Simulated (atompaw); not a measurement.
einsteinium: from the effect back to the setting (PAW (atompaw))

Base potential:

| Quantity | Value |
| --- | --- |
| Element | Es (Z = 99) |
| Generator | atompaw 4.2.0.5 |
| Type | PAW |
| Functional | LDA (PW92) |
| Relativity | scalar-relativistic |
| Frozen core | [Xe] 4f14 5d10 |
| Valence charge | 21 |
| Reference configuration | 5f11 6s2 6p6 6d0 7s1.5 7p0.5 |
| Partial waves | 6s (bound): rc 2.35 bohr; 7s (bound): rc 3.00 bohr; 6p (bound): rc 2.95 bohr; 7p (bound): rc 2.80 bohr; 6d (bound, empty): rc 3.00 bohr; 6d channel at 0.25 Ry: rc 3.00 bohr; 5f (bound): rc 1.25 bohr; 5f channel at 2.65 Ry: rc 1.25 bohr |
| Local potential | ultrasoft scheme with l = 4 at 0 Ry, radius 2.10 bohr |
| Core correction | smooth core density matched at 2.70 bohr |
| Augmentation charge | besselshape compensation charge, radius 2.30 bohr; PAW radius 3.00 bohr; waves and projectors: custom polynom vanderbiltortho |

Cutoffs, loose and tight: the cutoffs (Ry, on a coarse ladder) from which the occupation-weighted sum of valence levels, in a spherical-Bessel basis at the reference potential, stays within 10 and 1 mRy of its value at 400 Ry. They see the waves, projectors and local potential, not the compensation charge or the core.

Only the scale of all radii (base = 1) is moved:

```
scale of all radii (base = 1)  cutoff, loose  cutoff, tight  bound ghosts
                         0.79         200 Ry         300 Ry             p
                         0.88         160 Ry         260 Ry             p
                         0.96         140 Ry         230 Ry          none
                         1.15         100 Ry         160 Ry          none
                         1.26          80 Ry         140 Ry          none
```

Q: One more run gave cutoff, loose: 110 Ry; cutoff, tight: 180 Ry; bound ghosts: none. Which value of the scale of all radii (base = 1) was used?

A: 1.1. The loose cutoff moves one way along this sweep, from 200 Ry at 0.79 to 80 Ry at 1.26, which places the run between 0.96 and 1.15.

Timing: 7 timed runs behind this took 15 to 17 s of wall time each (median 16 s), on one thread (processor not recorded).
